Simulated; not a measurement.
Consider the germylene formation by 1,1-elimination: `C[CH2][GeH]([CH2]C)[CH2]C` → `CCCC` + `C[CH2][GeH]`.

Computed with an electronic-structure code on PBE0-D4/def2-TZVP structures; ΔE is electronic, products minus reactants. CCSD(T)/CBS adds triple-zeta CCSD(T) − MP2 to the extrapolated MP2 energy (def2 sets, frozen cores). DFT in def2-TZVPP. B3LYP here is the variant with VWN-RPA as its local correlation; programs differ in this. HSE06 is defined as in plane-wave codes. For Ge outer-core shells are correlated without core-valence functions, which leaves a few kJ/mol of doubt a bond. Scalar relativity is left out up to krypton. One conformer a species, not always the lowest.

```csv
level,ΔE (kJ/mol),difference from CCSD(T)/CBS
LDA (SPW92),188.2,16.1
PBE-D4,162.0,-10.1
revPBE-D4,154.9,-17.2
BLYP-D4,139.2,-32.9
r2SCAN-D4,176.3,4.2
B97M-V,163.0,-9.1
PBE0-D4,172.3,0.2
B3LYP-D4,150.7,-21.4
r2SCANh-D4,177.5,5.4
r2SCAN0-D4,179.4,7.3
HSE06-D4,171.8,-0.3
BHLYP-D4,161.1,-11.0
CAM-B3LYP-D4,159.6,-12.5
ωB97X-V,173.2,1.1
ωB97M-V,161.2,-10.9
B2PLYP,153.8,-18.3
PBE-QIDH,184.7,12.6
revPBE,128.2,-43.9
BLYP,110.6,-61.5
r2SCAN,170.9,-1.2
PBE0,158.0,-14.1
B3LYP,126.9,-45.2
r2SCANh,171.7,-0.4
r2SCAN0,173.1,1.0
HSE06,158.1,-14.0
BHLYP,140.1,-32.0
CAM-B3LYP,144.4,-27.7
LC-ωPBE,175.5,3.4
RPA@PBE/def2-TZVPP,169.3,-2.8
MP2/def2-SVP,173.5,1.4
CCSD(T)/def2-SVP,151.9,-20.2
HF/def2-TZVPP,126.0,-46.1
MP2/def2-TZVPP,200.0,27.9
SCS-MP2/def2-TZVPP,180.4,8.3
CCSD/def2-TZVPP,174.2,2.1
CCSD(T)/def2-TZVPP,181.2,9.1
SCS-MP2/def2-QZVPP,175.1,3.0
HF/CBS(def2),122.6,-49.5
MP2/CBS(def2),190.9,18.8
CCSD/CBS(def2),165.1,-7.0
CCSD(T)/CBS,172.1,0
```

Largest T1 diagnostic among the species: 0.011.

Leaving LDA and LC-ωPBE aside and taking each functional with its dispersion term where it has one, the values spread over 45.5 kJ/mol, from BLYP-D4 to PBE-QIDH. LDA lies +41.8 kJ/mol from PBE without D4. At CCSD(T), def2-SVP lies −20.2 kJ/mol from the extrapolated value and def2-TZVPP +9.1 kJ/mol.

CCSD(T)/CBS has its own doubt, a few kJ/mol and more with outer-core shells, so smaller differences from it don't rank the levels.

Wall times of runs on species here (9 to 23 atoms): PBE0-D4/def2-TZVPP single point (3 runs), 0.75 to 3 s each on 2 to 4 threads, plus one NVIDIA H100 GPU for one of the runs; r2SCAN0-D4/def2-TZVPP single point (3 runs), 1.1 to 4.8 s each on 2 to 4 threads, plus one NVIDIA H100 GPU for one of the runs; r2SCAN-D4/def2-TZVPP single point (3 runs), 1.1 to 4.9 s each on 2 to 4 threads, plus one NVIDIA H100 GPU for one of the runs; PBE0-D4/def2-TZVP vibrational analysis (2 runs), 28 s to 3.1 min each on 2 to 4 threads. They ran on AMD EPYC 7R13 or AMD EPYC 9R45 (where recorded). Some hosts and some GPUs were shared, and the program was a development build.
